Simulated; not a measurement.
Harmonic frequencies (cm⁻¹) at PBE0-D4/def2-TZVP from the program: 19, 36, 69, 173, 234, 241, 502, 645, 657, 672, 674, 733, 875, 1230, 1440, 1443, 1507, 2402, 3050, 3124, 3148.

Each molecule was computed in one conformer, which needn't be the lowest.

Task: Which molecule is it?
A. `C[Se][Al]([Cl])[Cl]`
B. `FC1=C[NH][AlH][O]1`
C. `[CH3][Al]([F])[N]=C=O`
D. `[NH2][Al]([NH2])[Cl]`

Result: C.

Wall-clock times of runs on species here: PBE0-D4/def2-TZVP vibrational analysis (4 runs), 64 s to 2.9 min each. They ran on 4 threads of various AMD EPYC, Arm Neoverse and Intel Xeon processors. Shared hosts; development build.
